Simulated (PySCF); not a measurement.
Species: C₇H₁₃BGaN.
Cartesian coordinates in Å at the PBE0-D3(BJ)/def2-SVP level; atoms count from 1:
```
atom  x, y, z in Å
C1    -3.0926    0.9935    0.0785
B2    -2.1705   -0.2764    0.0839
C3    -2.7457   -1.7359    0.1204
C4    -0.5918   -0.0760    0.0487
C5    -0.0073    1.1981   -0.0253
C6     1.3745    1.3370   -0.0525
N7     2.1905    0.2799   -0.0103
Ga8    4.2924    0.5470   -0.1150
C9     1.6690   -0.9478    0.0639
C10    0.2968   -1.1616    0.0926
H11   -4.1659    0.7691    0.1419
H12   -2.8303    1.6768    0.9053
H13   -2.9207    1.5770   -0.8445
H14   -2.3669   -2.3304   -0.7299
H15   -3.8430   -1.7855    0.1146
H16   -2.3853   -2.2613    1.0235
H17   -0.6252    2.0974   -0.0605
H18    1.8592    2.3159   -0.1030
H19    4.4899    0.5336   -1.6872
H20    4.3872    1.9526    0.6111
H21    4.7295   -0.7541    0.6779
H22    2.3864   -1.7719    0.1053
H23   -0.0729   -2.1871    0.1528
```

All values: PBE0/pcSseg-1 (PySCF, non-relativistic), on one gas-phase PBE0-D3(BJ)/def2-SVP geometry that isn't relaxed in the solvent. The solvent is an IEF-PCM continuum (cavity from Bondi-type radii × 1.2). Specific hydrogen bonds and non-electrostatic terms are outside this model. Spin–orbit coupling is left out although an atom past zinc is present.

```json
{"run": "gas", "E − E(gas) (kcal/mol)": "0.00", "HOMO (eV)": "-7.22", "HOMO–LUMO gap (eV)": "4.42", "dipole (D)": "7.03"}
{"run": "P", "E − E(gas) (kcal/mol)": "-7.12", "HOMO (eV)": "-7.78", "HOMO–LUMO gap (eV)": "5.38", "dipole (D)": "8.24"}
{"run": "Q", "E − E(gas) (kcal/mol)": "-6.26", "HOMO (eV)": "-7.71", "HOMO–LUMO gap (eV)": "5.27", "dipole (D)": "8.11"}
```

Task: The runs were made in chloroform and tetrahydrofuran. Which run belongs to which solvent?

Result: P = tetrahydrofuran, Q = chloroform. The dielectric constants are 4.711 (chloroform), 7.426 (tetrahydrofuran), and the energy falls further as ε rises. In this model the ground state sees the solvent through ε alone.

Task: How constant is the ratio of the lowering to (ε − 1)/(2ε + 1)?

Result: 
```
        solvent  (ε − 1)/(2ε + 1)  E − E(gas) (kcal/mol)  ratio (kcal/mol)  polarisation term (kcal/mol)
     chloroform             0.356                  -6.26             -17.6                         -7.01
tetrahydrofuran             0.405                  -7.12             -17.6                         -8.09
```

The ratio changes by -0.1 % in size from chloroform to tetrahydrofuran. The polarisation term is half the interaction of the solute with the induced surface charges.

Time and hardware: 3 timed runs behind this (PBE0/pcSseg-1 NMR shielding; inputs of 23 atoms) needed 61 to 68 s of wall time each, on one thread of Arm Neoverse V2. The hosts were shared with other jobs, which can slow a run.
